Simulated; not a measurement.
Ba II, 55 electrons, occupied as [Xe] 6p1 (not the ground configuration). Method: scalar-relativistic Kohn-Sham, PBE, spin-unpolarised, spherical densities, finite nucleus; Fermi nuclear charge, rms radius 4.8378 fm; computed with a radial shooting solver on a logarithmic mesh with Libxc functionals.

Unscreened Slater integrals over Kohn-Sham orbitals (cm^-1).

| integral | value |
|---|---|
| F0(6p,6p) | 36808 |
| F2(6p,6p) | 20394 |
| F0(6p,5p) | 46260 |
| F2(6p,5p) | 10593 |
| G0(6p,5p) | 1976.0 |
| G2(6p,5p) | 2658.5 |
| F0(6p,5s) | 46856 |
| G1(6p,5s) | 3220.4 |
| F0(6p,4d) | 48636 |
| F2(6p,4d) | 4337.8 |
| G1(6p,4d) | 965.15 |
| G3(6p,4d) | 971.55 |
| F0(5p,5p) | 103850 |
| F2(5p,5p) | 56077 |
| F0(5p,5s) | 111160 |
| G1(5p,5s) | 74286 |
| F0(5p,4d) | 129820 |
| F2(5p,4d) | 36781 |
| G1(5p,4d) | 10681 |
| G3(5p,4d) | 10260 |
| F0(5s,5s) | 120740 |
| F0(5s,4d) | 147510 |
| G2(5s,4d) | 16794 |
| F0(4d,4d) | 247180 |
| F2(4d,4d) | 125780 |
| F4(4d,4d) | 83956 |

Derived for the open shells (J is the average intra-shell exchange parameter used in DFT+U). 6p: J = F2/5 = 4079 cm^-1.

Time and hardware: the run behind this took 0.13 s of wall time on one thread (processor not recorded).
